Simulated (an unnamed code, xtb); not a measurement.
# Relative energy of two structures of C4H4O2Se

Structure a is `Cc1c[se]c(=O)o1`, a singlet and structure b is a singlet given by its coordinates. Both are isolated molecules in the gas phase, relaxed with PBE0-D3(BJ)/def2-SVP.

a (Å):

```xyz
11

C    -1.2430   -0.3238   -0.7432
C     0.1344   -0.8699   -0.7042
C     1.0562   -0.9183   -1.6780
C     1.7431   -1.9106    0.6135
O     2.1685   -2.3918    1.6117
O     0.4899   -1.3918    0.5083
Se    2.6446   -1.7218   -1.0839
H    -1.9762   -1.1087   -0.5000
H    -1.3607    0.4798    0.0005
H    -1.4678    0.0771   -1.7391
H     0.9219   -0.5452   -2.6911
```

b (Å):

```yaml
atoms:
  - { symbol: C, position_ang: [-1.1561, -0.7641, -0.3321] }
  - { symbol: C, position_ang: [0.3000, -0.9565, -0.5971] }
  - { symbol: C, position_ang: [1.0298, -0.3734, -1.5784] }
  - { symbol: C, position_ang: [1.0618, -1.8545, 0.2605] }
  - { symbol: O, position_ang: [2.3266, -0.6231, -1.7157] }
  - { symbol: O, position_ang: [0.7064, -2.5078, 1.1994] }
  - { symbol: Se, position_ang: [2.9101, -1.8055, -0.4412] }
  - { symbol: H, position_ang: [-1.3194, -0.3671, 0.6817] }
  - { symbol: H, position_ang: [-1.6049, -0.0689, -1.0549] }
  - { symbol: H, position_ang: [-1.6933, -1.7233, -0.3903] }
  - { symbol: H, position_ang: [0.6456, 0.3301, -2.3238] }
```

Close contacts (Å): C1–C2 1.49, C2–C3 1.35, C2–C4 1.46, C3–O5 1.33, C4–O6 1.20, C4–Se7 1.98, O5–Se7 1.83, C1–H8 1.10, C1–H9 1.10, C1–H10 1.10, C3–H11 1.09.

Energies in hartree; the thermal terms are from GFN2-xTB frequencies at re-optimised GFN2-xTB minima (ideal gas, soft modes damped towards free rotors, one conformer each, 298.15 K, 1 atm) and include the zero-point energy:

```
                               a            b
E, CCSD(T)/def2-SVP  −2704.012054  −2703.988292
    E, MP2/def2-SVP  −2703.942482  −2703.917575
  E, MP2/def2-TZVPP  −2704.845706  −2704.822928
  zero-point energy      0.071596      0.071453
       H(298 K) − E      0.079621      0.079730
       G(298 K) − E      0.039311      0.038731
```

Correct the CCSD(T) difference for the basis set by the MP2 change, then work out ΔE, ΔE₀, ΔH and ΔG for a → b in kcal/mol (1 Eh = 627.51 kcal/mol) and the equilibrium ratio [b]/[a].

1. Differences b − a: CCSD(T) +0.023762, MP2 in the small set +0.024907, MP2 in the large set +0.022778 Eh.
2. ΔE = +0.023762 + (+0.022778 − (+0.024907)) = +0.021633 Eh = +13.57 kcal/mol.
3. ΔE₀ = ΔE + ΔZPE = +0.021633 + (−0.000143) Eh = +13.49 kcal/mol.
4. ΔH = ΔE + (+0.000109) Eh = +13.64 kcal/mol.
5. ΔG = ΔE + (−0.000580) Eh = +13.21 kcal/mol, so ΔS = (ΔH − ΔG)/T = +6.1 J/(mol K).
6. kT = 0.9442 mEh, so K = [b]/[a] = exp(−ΔG/kT) = exp(−22.30) ≈ 2.1 × 10^−10.

Structure a is favoured at this temperature. An error of 1 kcal/mol in ΔG would change K by a factor of 5.4. Mirror images and further conformers aren't counted.

Other levels gave ΔE = +15.0 (PBE0-D3(BJ)/def2-SVP); +17.6 (HF/def2-SVP); +15.6 (MP2/def2-SVP); +14.9 (CCSD(T)/def2-SVP) kcal/mol. The correlated steps freeze 15 core orbitals; the filled d shell of Se is correlated, in a basis made for valence electrons. Programs: unnamed code, xtb 6.7.1.

Wall time of the runs with 11 atoms in the input: unnamed code (9 runs), 0.24 s to 2.3 min each. They ran on 4 threads of Arm Neoverse V1. The times give a sense of scale. The hosts were shared, so the times are rough. The unnamed code was a development build.
